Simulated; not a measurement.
Results of a calculation; reference values are marked as such.
No, configuration [Rn] 5f14 7s2.

Code: a radial shooting solver on a logarithmic mesh with Libxc functionals. Model: Dirac Kohn-Sham, PBE, spin-unpolarised, spherical densities, finite nucleus; Fermi nuclear charge, rms radius 5.9 fm (estimated from 0.836 A^(1/3) + 0.57 fm).

Energy parts (Ry):
total: -73519.4315
kinetic: 96020.6185
electron-nucleus: -195407.0890
Hartree: 27033.6499
exchange-correlation: -1166.6110

Orbitals (lengths in bohr, moments of r in powers of bohr; <r^-3> diverges for s and p1/2):
orbital  occ.  eigenvalue (Ry)       <r^4>  <r^-3>
1s1/2       2        -10985.66   1.109e-07       -
2s1/2       2        -2136.986  0.00001418       -
2p1/2       2        -2071.870   7.781e-06       -
2p3/2       4        -1595.155  0.00001798   51770
3s1/2       2        -556.2484   0.0005041       -
3p1/2       2        -525.5647   0.0004171       -
3p3/2       4        -412.8011   0.0007648   13450
3d3/2       4        -364.5818   0.0004708    2419
3d5/2       6        -343.2642   0.0005551    1739
4s1/2       2        -149.5734    0.009740       -
4p1/2       2        -135.1245    0.009625       -
4p3/2       4        -104.2431     0.01640    3757
4d3/2       4        -81.49054     0.01622   648.4
4d5/2       6        -76.07383     0.01863   451.6
4f5/2       6        -46.09144     0.01689   118.3
4f7/2       8        -44.56896     0.01803   109.0
5s1/2       2        -34.48133      0.1558       -
5p1/2       2        -28.41952      0.1779       -
5p3/2       4        -20.29164      0.3085   981.0
5d3/2       4        -11.43276      0.4674   146.1
5d5/2       6        -10.24048      0.5491   99.49
5f5/2       6         -0.51193       4.455   14.11
5f7/2       8         -0.34062       6.119   12.41
6s1/2       2         -4.64757       3.906       -
6p1/2       2         -2.83661       6.433       -
6p3/2       4         -1.62715       15.31   130.7
7s1/2       2         -0.30403       432.5       -

The highest occupied level is 7s1/2 at -4.137 eV. For comparison, the ionisation energy in NIST's Atomic Spectra Database is 6.626 eV (measured). In exact Kohn-Sham theory the highest level is minus the ionisation energy, but local and semilocal functionals leave it too shallow, through self-interaction and a potential that decays too fast; potentials with the right tail come closer.

Timing: the run behind this needed 0.21 s of wall time on one thread of Arm Neoverse V2. The host was shared with other jobs, which can slow a run.
